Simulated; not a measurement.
Values are calculated unless marked as measured or tabulated.
Valence configurations of neutral bohrium (all share [Rn]). Level of theory: scalar-relativistic Kohn-Sham, PBE, spin-unpolarised, spherical densities, finite nucleus; Fermi nuclear charge, rms radius 5.97 fm (estimated from 0.836 A^(1/3) + 0.57 fm) (a radial shooting solver on a logarithmic mesh with Libxc functionals). Energies are relative to 5f14 6d5 7s2; eigenvalues in eV.

| valence | E (eV) | e(5f) | e(6d) | e(7p) | e(7s) |
|---|---|---|---|---|---|
| 5f14 6d5 7s2 | 0.000 | -36.229 | -4.426 | - | -7.280 |
| 5f13 6d5 7s2 7p1 | 39.260 | -45.565 | -8.069 | -2.191 | -9.534 |
| 5f13 6d7 7p1 | 42.971 | -42.474 | -6.327 | -1.941 | - |
| 5f13 6d7 7s0.5 7p0.5 | 39.731 | -41.483 | -5.454 | -1.515 | -7.854 |
| 5f14 6d3 7s2 7p2 | 9.697 | -43.379 | -9.509 | -3.066 | -10.923 |
| 5f14 6d4 7s2 7p1 | 4.053 | -39.787 | -7.019 | -2.178 | -9.200 |
| 5f12 6d8 7s0.5 7p0.5 | 78.207 | -47.015 | -6.245 | -1.481 | -8.030 |
| 5f12 6d5 7s2 7p2 | 87.049 | -55.228 | -11.869 | -3.135 | -11.682 |
| 5f14 6d5 7s1 7p1 | 6.403 | -38.303 | -6.206 | -2.058 | -8.734 |
| 5f13 6d6 7s2 | 34.245 | -41.801 | -5.266 | - | -7.495 |

NIST lists [Rn] 5f14 6d5 7s2 as the ground configuration; this level of theory agrees among the configurations tried. The energies are those of spherical spin-averaged densities, not of single terms.

Run times: 10 timed runs behind this took 0.26 to 0.28 s of wall time each (median 0.27 s), on one thread (processor not recorded).
